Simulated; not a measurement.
The numbers below are computed, except where a source is named.
Rf2+, 102 electrons, occupied as [Rn] 5f14 7s2 (the NIST ground configuration). Code: a radial shooting solver on a logarithmic mesh with Libxc functionals. Model: scalar-relativistic Kohn-Sham, r2SCAN, spin-polarised, spherical densities, finite nucleus; meta-GGA in the generalised Kohn-Sham scheme; Fermi nuclear charge, rms radius 5.95 fm (estimated from 0.836 A^(1/3) + 0.57 fm).

Local quantities along the radius. ELF = 1/(1 + alpha^2) is the electron localisation function; alpha = (tau - tau_W)/tau_unif compares the Pauli kinetic energy density with that of the uniform gas (summed over spins); 4 pi r^2 rho is in e/bohr. tau is taken from the large components.

r (bohr)	ELF	alpha	4 pi r^2 rho
0.0004819	1.000	0.01280	18.34
0.0006583	1.000	0.01487	26.85
0.0008994	1.000	0.01781	38.60
0.001229	1.000	0.02215	54.31
0.001679	0.999	0.02891	74.31
0.002293	0.998	0.04015	97.99
0.003133	0.996	0.06043	123.0
0.00428	0.990	0.1008	144.8
0.005847	0.965	0.1900	156.8
0.007988	0.860	0.4040	154.5
0.01091	0.566	0.8763	141.6
0.01491	0.341	1.391	135.6
0.02037	0.443	1.121	156.9
0.02783	0.696	0.6607	197.8
0.03801	0.729	0.6100	210.8
0.05193	0.456	1.093	178.9
0.07095	0.394	1.239	174.5
0.09693	0.679	0.6883	208.9
0.1324	0.547	0.9093	173.1
0.1809	0.355	1.349	138.1
0.2471	0.694	0.6640	158.7
0.3376	0.519	0.9618	99.78
0.4613	0.345	1.376	58.71
0.6302	0.642	0.7466	57.17
0.8609	0.503	0.9930	36.21
1.176	0.494	1.012	19.31
1.607	0.434	1.142	8.136
2.195	0.197	2.017	2.618
2.999	0.447	1.113	1.037
4.097	0.906	0.3224	0.2909
5.597	0.976	0.1557	0.02709
7.646	0.960	0.2030	0.0005610

On this mesh the ELF has minima near r = 0.015, 0.061, 0.16, 0.40, 1.0, 2.2 bohr, which separate the shells, and maxima near 0.033 (0.75), 0.11 (0.68), 0.25 (0.69), 0.63 (0.64), 1.4 (0.50).

Run time: the run behind this took 0.33 s of wall time on one thread of Arm Neoverse V2. The host was shared with other jobs.
